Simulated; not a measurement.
Mulliken charges of C$_{4}$H$_{3}$F$_{3}$ (`FC1=CCC1(F)F`) from ωB97M-V/def2-TZVPP (PBE0-D4/def2-TZVP geometry).

| atom | x (Å) | y (Å) | z (Å) | charge (e) |
| --- | --- | --- | --- | --- |
| F1 | -1.891 | -1.486 | 0.090 | -0.174 |
| C2 | -0.789 | -0.772 | 0.094 | 0.103 |
| C3 | 0.461 | -0.984 | 0.488 | -0.120 |
| C4 | 0.920 | 0.406 | 0.072 | -0.224 |
| C5 | -0.542 | 0.629 | -0.380 | 0.438 |
| F6 | -1.208 | 1.606 | 0.270 | -0.188 |
| F7 | -0.716 | 0.855 | -1.699 | -0.188 |
| H8 | 0.981 | -1.817 | 0.936 | 0.137 |
| H9 | 1.229 | 1.068 | 0.882 | 0.108 |
| H10 | 1.637 | 0.444 | -0.750 | 0.108 |

Question: By hand: the dipole of these point charges (1 e Å = 4.8032 D).

Answer: Σ q r = (0.555, -0.067, 0.164) e Å, of length 0.583 e Å = 2.80 D.

Question: How does the dipole of the full density compare? (Estimate.)

Answer: The calculation gave: (0.490, -0.203, 0.200) e Å, 2.72 D; the point charges give 1.03 times that, at 15° from its direction.

Point charges leave out the atoms' own dipoles, such as those of lone pairs, and Mulliken's split depends on the basis, so the close match here is no proof of good charges.

Wall-clock times of runs on this molecule (10 atoms): PBE0-D4/def2-TZVPP single point, 3 s; B97M-V/def2-TZVPP single point, 10 s; wB97M-V/def2-TZVPP single point, 12 s; PBE0-D4/def2-TZVP relaxation, 25 s; PBE0-D4/def2-TZVP vibrational analysis, 2.9 min. They ran on 4 threads of Arm Neoverse V1. The hosts were shared, so the times are rough. The program was a development build.
